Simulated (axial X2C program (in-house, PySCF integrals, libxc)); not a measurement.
# Potential curves of AtSe⁺, 2c

Computed with an in-house relativistic program for diatomic molecules. Two-component (2c) means X2C with spin–orbit coupling and atomic mean-field two-electron Coulomb and Gaunt terms. Basis: At dyall-cv3z [12s14p10d5f1g], Se dyall-cv3z [8s9p6d4f1g] (cores contracted in-house); Gaussian nuclei, density fitting, unrestricted open shells. Masses: At 209.987 u, Se 79.917 u.

State: Ω = 0 (closed shell). Energies in eV from the fragments at the same level (At+ + Se). Fits are polynomials in 1 − R0/R over 0.85 to 1.23 times the lowest point R0.

| R (Å) | LDA |
| --- | --- |
| 2.1393 | -2.5851 |
| 2.2377 | -3.3360 |
| 2.3115 | -3.6508 |
| 2.3852 | -3.8104 |
| 2.4590 | -3.8548 |
| 2.5451 | -3.8009 |
| 2.6311 | -3.6683 |
| 2.7418 | -3.4248 |
| 2.8770 | -3.0697 |

One determinant describes the state; a PBE0 search over occupations chose it and may have missed a lower one. The closed shell is kept restricted, so the energy runs too high when the bond is stretched far. De is counted from the lowest determinant-based energies of the atoms at the same level, without counterpoise correction. Other states lie close and PBE0, whose exact exchange favours high spin, may order them wrongly; the determinant shown need not be the ground state. The nearest other 2c determinant of the search, Ω = 1, lies 0.06 eV up at the distance of the search. The functionals have no current-density term, which raises determinants with orbital currents, atoms included. The 2c closed shell (π1/2)² is the Ω = 0⁺ component of the spin-free π² triplet, mixed with the ¹Σ⁺ state; no single spin-free determinant represents it.

(1) Fit the LDA curve near its minimum: give the equilibrium distance, the harmonic wavenumber and the well depth.

Answers

(1) At LDA, 2c: Re = 2.457 Å, ωe ≈ 271 cm⁻¹, De = 3.85 eV to At+ + Se; Be follows as 0.0483 cm⁻¹.

Cost: the run behind this (2 atoms in its input) took 4.2 s of wall time on one thread of Arm Neoverse V1. The host was shared with other jobs.
